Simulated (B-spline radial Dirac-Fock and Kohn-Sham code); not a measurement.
Compton profile of Cf⁴³⁺

System: Cf⁴³⁺ in the configuration [Kr] 4d10 4f9.

Method: the impulse approximation on configuration-average Dirac-Fock orbitals. Computed with an atomic code on a B-spline grid. pz is in atomic units of momentum; subshell profiles are per electron, for a selection of subshells; open shells are spread over both j values by their weights.

| pz | J total | J 4p1/2 | J 4d5/2 | J 4f7/2 |
| --- | --- | --- | --- | --- |
| 0 | 2.119 | 0.0620 | 0.0511 | 0.0385 |
| 0.6 | 2.115 | 0.0620 | 0.0511 | 0.0385 |
| 0.8 | 2.111 | 0.0620 | 0.0511 | 0.0385 |
| 1 | 2.107 | 0.0620 | 0.0511 | 0.0385 |
| 1.2 | 2.101 | 0.0619 | 0.0511 | 0.0385 |
| 1.4 | 2.095 | 0.0619 | 0.0511 | 0.0385 |
| 1.6 | 2.087 | 0.0617 | 0.0511 | 0.0385 |
| 1.8 | 2.078 | 0.0616 | 0.0511 | 0.0385 |
| 2 | 2.068 | 0.0614 | 0.0510 | 0.0385 |
| 2.5 | 2.039 | 0.0605 | 0.0510 | 0.0385 |
| 3 | 2.002 | 0.0590 | 0.0508 | 0.0385 |
| 4 | 1.905 | 0.0542 | 0.0497 | 0.0384 |
| 5 | 1.779 | 0.0467 | 0.0472 | 0.0381 |
| 7 | 1.466 | 0.0284 | 0.0368 | 0.0358 |
| 10 | 1.005 | 0.00941 | 0.0168 | 0.0269 |
| 15 | 0.5460 | 0.00488 | 0.00320 | 0.0108 |
| 20 | 0.3279 | 0.00354 | 0.00252 | 0.00340 |
| 30 | 0.1382 | 0.000538 | 0.00131 | 0.000319 |
| 40 | 0.06782 | 0.000280 | 0.000389 | 3.71e-05 |
| 60 | 0.02265 | 0.000185 | 3.34e-05 | 1.06e-06 |
| 100 | 0.005591 | 3.20e-05 | < 1e-6 | < 1e-6 |

J(0) = 2.119. The 4d5/2 subshell gives the largest part, 14 %.

Mean momentum ⟨p⟩ by subshell (a.u.): 1s1/2 127, 2s1/2 44.9, 2p1/2 57.8, 2p3/2 44.6, 3s1/2 22.1, 3p1/2 26.2, 3p3/2 22.2, 3d3/2 26.7, 3d5/2 25.6, 4s1/2 12.3, 4p1/2 13.9, 4p3/2 12.4, 4d3/2 14.0, 4d5/2 13.6, 4f5/2 15.2, 4f7/2 14.9.
